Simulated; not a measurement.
Consider the formal loss of a carbene: `BNCOC` → `[CH2]` (triplet) + `BNCO`.

Program: an electronic-structure code. Geometries: PBE0-D4/def2-TZVP. ΔE: electronic, gas phase. CBS: MP2 limit from def2 TZ/QZ plus the TZ coupled-cluster correction, frozen cores. This one scheme is used for every species. Functionals use def2-TZVPP. Triplets are unrestricted, without spin–orbit coupling. One conformer a species, not always the lowest.

Question: Is it downhill or uphill in electronic energy at CCSD(T)/CBS, and by how much? (Best estimate.)

Answer: Computed: Uphill: ΔE = +92.3 kcal/mol.

Question: What do these levels give: r2SCAN-D4, PBE0-D4, B2PLYP, MP2/def2-TZVPP, HF/def2-QZVPP, MP2/def2-QZVPP? (Best estimate.)

Answer: the program gave: r2SCAN-D4 87.8, PBE0-D4 92.1, B2PLYP 91.1, MP2/def2-TZVPP 92.4, HF/def2-QZVPP 59.8, MP2/def2-QZVPP 93.6 kcal/mol.

Largest T1 diagnostic among the species: 0.012.

The D4 term adds +2.0 kcal/mol with B3LYP and +1.1 kcal/mol with PBE0; it sums over pairs of atoms, weighted by their polarisabilities, and B3LYP, whose exchange is more repulsive, gets the larger term. In def2-TZVPP, CCSD(T) changes the Hartree–Fock value by +30.4 kcal/mol (the triples alone add +2.5 kcal/mol) and MP2 changes it by +32.6 kcal/mol.

B3LYP here is the variant with VWN-RPA as its local correlation; programs differ in this.

Wall times of runs on species here (3 to 13 atoms): PBE0-D4/def2-TZVPP single point (3 runs), 0.5 to 3.1 s each; CCSD(T)/def2-TZVPP single point (3 runs), 1 s to 4 min each. They ran on 2 to 4 threads of AMD EPYC 7R13 or Arm Neoverse V1. The hosts were shared, so the times are rough. The program was a development build.
